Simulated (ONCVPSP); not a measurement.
Am (Z = 95): one change to an ONCV potential, before and after

* Element: Am
* Generator: ONCVPSP 4.0.1
* Type: optimised norm-conserving Vanderbilt (ONCV)
* Functional: PBE
* Relativity: scalar-relativistic
* Frozen core: [Xe] 4f14 5d10
* Valence charge: 17
* Reference configuration: 5f6.5 6s2 6p6 6d0.5 7s2
* Partial waves: 6s+7s: rc 2.20 bohr, ncon 4, nbas 7, qcut 6.6 1/bohr, 2 projectors; 6p: rc 1.85 bohr, ncon 4, nbas 8, qcut 4.4 1/bohr, 1 projector; 6d: rc 2.90 bohr, ncon 3, nbas 7, qcut 3.6 1/bohr, 1 projector; 5f: rc 1.50 bohr, ncon 3, nbas 8, qcut 9.3 1/bohr, 1 projector
* Local potential: polynomial inside 1.15 bohr (lpopt 4, dvloc0 0 Ha)
* Core correction: none

Change: d: rc 3.1.

Cutoffs: the cutoffs (Ha) at which the residual kinetic energy of the hardest occupied pseudo-wave falls to 1 and 0.1 mHa per electron; they do not see the model core or the augmentation charge, which bear on the density cutoff. Errors are all-electron minus pseudo energies relative to the spin-unpolarised reference configuration.

Problem. Predict the effect on cutoff, ghosts and configuration errors.

Solution. The potential gets neither clearly harder nor softer (39 Ha and 58 Ha → 39 Ha and 58 Ha); both files keep a bound ghost (p, s); of the 4 tests that both files solve, the error grows in 1 and shrinks in 3 by more than 15 % and 0.3 meV (median size 4.1 → 3.5 meV).

| quantity | base | changed |
| --- | --- | --- |
| cutoff, loose | 39 Ha | 39 Ha |
| cutoff, tight | 58 Ha | 58 Ha |
| loose cutoff by channel | s 13 Ha, p 33 Ha, d 4.9 Ha, f 39 Ha | s 13 Ha, p 33 Ha, d 4.8 Ha, f 39 Ha |
| bound ghosts | s, p | s, p |
| GHOST(+) flags under 300 eV | d at 38.3 eV | d at 35.9 eV |
| error for 5f7 6s2 6p6 6d0 7s2, meV [ΔE -1.01 eV] | +3.7 | +2.7 |
| error for 5f7 6s2 6p6 6d0 7s1, meV [ΔE 5.39 eV] | +5.3 | +4.3 |
| error for 5f7 6s2 6p6 6d0 7s0, meV [ΔE 17.26 eV] | +2.9 | +2.2 |
| error for 5f7 6s2 6p6 6d1 7s0, meV [ΔE 7.77 eV] | +4.5 | +6.0 |
| s: phases at 2.23 bohr within 0.05 rad from the reference energy up to (Ha; the scan ends near 5) | to the end of the scan | to the end of the scan |
| p: phases at 1.88 bohr within 0.05 rad from the reference energy up to (Ha; the scan ends near 5) | n/a | n/a |
| f: phases at 1.52 bohr within 0.05 rad from the reference energy up to (Ha; the scan ends near 5) | 2.6 | 2.6 |

 A true bound ghost makes a file unfit for plane-wave use even where its test errors are small: the radial tests pick states by their node count and pass the ghost by.

The phases are scanned on a grid, which can step over a narrow ghost, so a range of agreement may be shorter than given.

Time and hardware: of two timed runs behind this, the shorter took 4.2 s of wall time and the longer 4.6 s, on one thread (processor not recorded).
